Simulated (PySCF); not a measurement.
BrH3Si. Atoms are numbered in the order given.

```xyz
5

Si     0.0000     0.0000     1.4778
Br     0.0000     0.0000    -0.7576
H     -1.2130    -0.7004     1.9417
H      0.0000     1.4007     1.9417
H      1.2130    -0.7004     1.9417
```
Charge 0, spin multiplicity 1.

Geometry optimised at B3LYP-D3(BJ)/def2-TZVP.

Method: r2SCAN/def2-TZVPD (PySCF).

ESP charges are fitted to the potential on shells at 1.4 to 2.0 van der Waals radii. Atomic charges (e):

```csv
atom,meta-Löwdin,ESP fit,IAO
Si1,0.53,0.05,0.61
Br2,-0.27,-0.11,-0.27
H3,-0.09,0.02,-0.12
H4,-0.09,0.02,-0.12
H5,-0.09,0.02,-0.12
```
